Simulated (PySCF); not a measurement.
## Telling isomers of C₃H₉ClOSi apart by NMR

Theory: σ from GIAO-PBE0/pcSseg-1, structure optimised with GFN2-xTB, in PySCF 2.14.0 with density-fitted response routines (one conformer, no solvent model, no relativistic terms, rapidly exchanging positions averaged).

Referencing at the same level of theory: TMS for 1H (31.72 ppm) and 13C (186.93 ppm). Where no couplings were computed, multiplicities follow the n + 1 count of equivalent neighbours, and m marks all less simple cases (inequivalent or close neighbours, rings, F or P nearby). Shifts are as computed. Against solution values, carbons near 30 ppm lie about +3 ppm off and those near 130 ppm about +5 ppm. Of 1211 compounds with measured shifts, 218 miss one by over three times the rms of a fit or turn the order of signals round; such compounds aren't used in these exercises.

(1) Tabulate the signals of `CO[C@@H](C)[SiH2]Cl`, `CC(C)O[SiH2]Cl` and their relative energies.

(2) What is the quickest way to tell CO[C@@H](C)[SiH2]Cl from CC(C)O[SiH2]Cl?

Results:

(1) 
```tsv
SMILES	carbon types	δC	δH	E rel. (kcal/mol)
CO[C@@H](C)[SiH2]Cl	1×CH 2×CH3	74.0, 59.8, 15.0	4.92 (m, 1H), 4.69 (m, 1H), 3.55 (s, 3H), 3.31 (m, 1H), 1.42 (d, 3H)	33.2
CC(C)O[SiH2]Cl	1×CH 2×CH3	68.4, 27.0	5.34 (s, 2H), 4.08 (sept, 1H), 1.30 (d, 6H)	0.0
```

Energies are electronic energies at PBE0/pcSseg-1 on these geometries, without zero-point or thermal terms, each for the one conformer computed, which needn't be the lowest.

(2) Count the carbon signals: 3 against 2. The first has a methyl carbon bonded to O (CH3) at 59.8 ppm, the second a methyl carbon (CH3) at 27.0 ppm. Their most deshielded carbons lie at 74.0 and 68.4 ppm. In the proton spectra the most deshielded non-exchanging signals are 4.92 (m, 1H) and 5.34 (s, 2H).

Cost: of two timed runs behind this (PBE0/pcSseg-1 NMR shielding; inputs of 15 atoms), the shorter took 41 s of wall time and the longer 55 s, on one thread of Arm Neoverse V1 (where recorded). Some hosts were shared, so the times are rough.
